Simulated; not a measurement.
Question: The table gives one normalised radial function P(r) = r R(r) of Cm+ in [Rn] 5f7 7s2 (r in bohr). Method: non-relativistic Kohn-Sham, PBE, spin-polarised, spherical densities, point nucleus; open shells are filled with parallel spins first (spin-orbit coupling, left out, can overturn this in heavy ions); relativity is left out, which matters for an element this heavy; computed with a radial shooting solver on a logarithmic mesh with Libxc functionals.

r	P
0.003051	0.0000
0.004202	0.0000
0.005786	0.0000
0.008032	0.0001
0.01106	0.0002
0.01523	0.0007
0.02098	0.0022
0.02889	0.0067
0.03978	0.0190
0.05479	0.0498
0.07545	0.1168
0.1039	0.2387
0.1431	0.4051
0.1971	0.5322
0.2714	0.4623
0.3737	0.0840
0.5146	-0.4926
0.7087	-0.9449
0.976	-1.0150
1.355	-0.7568
1.866	-0.4205
2.57	-0.1712
3.539	-0.0491
4.873	-0.0090
6.711	-0.0008
9.242	0.0000
12.73	0.0000

Which n and l does it have? It may be an empty orbital.

Answer: n = 5, l = 3: the number of nodes gives n - l - 1 = 1, the rise at small r (about r^(l+1)) gives l, and the extent must fit the shell. The curve is that of 5f up; the table hardly tells the two spins apart. 5f up: eigenvalue -24.944 eV, 1 radial node at r = 0.393 bohr, <r> = 1.10 bohr, 90 % of the charge inside 1.72 bohr.

The run behind this took 0.23 s (wall time) on one thread (processor not recorded).
